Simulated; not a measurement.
Reactions of CH$_{9}$NOSi$_{2}$, SMILES `C[SiH](N)[SiH2]O`.

Isolated molecules relaxed with PBE0-D4/def2-TZVP; ΔE leaves out vibrations. CCSD(T)/CBS adds triple-zeta CCSD(T) − MP2 to the extrapolated MP2 energy (def2 sets, frozen cores). This one scheme is used for every species. Functionals use def2-TZVPP. B3LYP here is the variant with VWN-RPA as its local correlation; programs differ in this. No spin–orbit coupling; open shells (•) take unrestricted orbitals. For Ge outer-core shells are correlated without core-valence functions, which leaves a few kJ/mol of doubt a bond. Scalar relativity is left out up to krypton. Each species was taken in one conformer, which may not be the lowest.

```csv
reaction,ωB97M-V (kJ/mol),CCSD/CBS(def2) (kJ/mol),MP2/CBS(def2) (kJ/mol),B3LYP-D4 (kJ/mol),CCSD(T)/CBS(def2) (kJ/mol)
`C[SiH](N)[SiH2]O` → `C[SiH2]O` + `N[SiH]`,131,136,150,136,140
`C[SiH](N)[SiH2]O` → `C[SiH2]N` + `O[SiH]`,162,167,183,168,171
`C[SiH](N)[SiH2]O` → `CN([SiH3])[SiH2]O`,-4,-5,-7,-2,-3
`C[SiH](N)[SiH2]O` + `C#[C][GeH3]` → `C[SiH2]N` + `O[SiH2]C#[C][GeH3]`,-55,-58,-64,-53,-56
`C[SiH](N)[SiH2]O` + BH₃ → `B[SiH2][SiH](C)N` + H₂O,90,86,90,86,83
`C[SiH](N)[SiH2]O` → `CO[SiH](N)[SiH3]`,70,70,79,64,72
`C[SiH](N)[SiH2]O` → `O[SiH2]`• + `C[SiH]N`•,330,321,329,306,328
`C[SiH](N)[SiH2]O` → `N[SiH2]OC[SiH3]`,78,80,86,79,83
`C[SiH](N)[SiH2]O` + H₂ → `C[SiH2][SiH2]O` + NH₃,26,20,32,25,24
`C[SiH](N)[SiH2]O` + H₂ → `C[SiH2]N` + `O[SiH3]`,-32,-37,-30,-26,-30
```

Largest T1 diagnostic: 0.016, for `O[SiH]`.

Wall-clock times of runs on species here (2 to 15 atoms): PBE0-D4/def2-TZVPP single point (19 runs), 0.05 to 10 s each on 2 to 4 threads, plus one NVIDIA H100 GPU for 2 of the runs; PBE0-D4/def2-TZVP vibrational analysis (15 runs), 0.15 s to 2.8 min each on 2 to 4 threads. They ran on various AMD EPYC, Arm Neoverse and Intel Xeon processors (where recorded). Some hosts and some GPUs were shared, and the program was a development build.
